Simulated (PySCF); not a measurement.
Al(H)2(OH)(MeCN) (C₂H₆AlNO), SMILES CC#N.[OH][AlH2] (of its parts, which are bonded in the computed structure), neutral, multiplicity 1.

The structure is a stationary point at PBE-D3(BJ)/def2-SVP. The structure was generated by enumeration; whether it is a known compound was not checked.

The numbers are results of IEF-PCM-ωB97X/def2-SVP in PySCF, not measurements.

The values are the electrostatic part of the solvation free energy, E(continuum) − E(gas) at the gas-phase geometry, in a cavity of scaled van der Waals radii (PySCF's table); cavitation and dispersion terms are not included. A continuum can't describe solvent molecules that bind to the metal. In vacuum the orbital gap is 10.66 eV. The dipole moment in vacuum is 8.42 D.

| solvent | ε | ΔG(elec) (kcal/mol) | dipole (D) | gap (eV) |
|---|---|---|---|---|
| water | 78.36 | -16.2 | 9.90 | 12.04 |
| chloroform | 4.71 | -11.9 | 9.53 | 11.71 |
| toluene | 2.37 | -8.1 | 9.18 | 11.40 |
